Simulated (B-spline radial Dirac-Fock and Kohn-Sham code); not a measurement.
Method: ΔSCF Dirac-Fock with Breit, self-energy and vacuum polarisation, finite nucleus, configuration average. Computed with a B-spline atomic structure program. Correlation and solid-state effects are left out.

Question: Identify the element and charge state from the binding energies below (tabulated ground configuration; the least bound level is included).

```csv
level,binding energy (eV)
1s,129956.0
3s,8017.9
3p1/2,7623.0
3p3/2,6512.1
4s,3237.8
4p3/2,2732.2
4f,2024.7
```

Answer: Cm⁴²⁺: Z = 96 with 54 electrons, [Kr] 4d10 4f8. The hydrogen-like estimate √(E/Ry) = 97.7 for the K level lies 1.7 above Z (screening lowers it, relativity raises it); the outermost level, at 2024.7 eV, fixes the charge.

Question: Identify the element and charge state from the binding energies below (tabulated ground configuration; the least bound level is included).

| level | binding energy (eV) |
| --- | --- |
| 2p1/2 | 18731.2 |
| 2p3/2 | 15853.2 |
| 4s | 1925.1 |
| 4p1/2 | 1778.2 |
| 4d3/2 | 1366.6 |
| 4d5/2 | 1333.6 |
| 4f | 1019.7 |

Answer: Fr²⁸⁺: Z = 87 with 59 electrons, [Kr] 4d10 4f13.

Question: An atom or ion in its tabulated ground configuration has these computed binding energies (the last is its least bound level). Which is it?

| level | binding energy (eV) |
| --- | --- |
| 1s | 9599.3 |
| 2s | 1694.6 |
| 2p1/2 | 1549.6 |
| 2p3/2 | 1529.0 |
| 3s | 592.1 |
| 3p | 552.3 |

Answer: Cu¹⁶⁺: Z = 29 with 13 electrons, [Ne] 3s2 3p1. The hydrogen-like estimate √(E/Ry) = 26.6 for the K level lies 2.4 below Z; the outermost level, at 552.3 eV, fixes the charge.
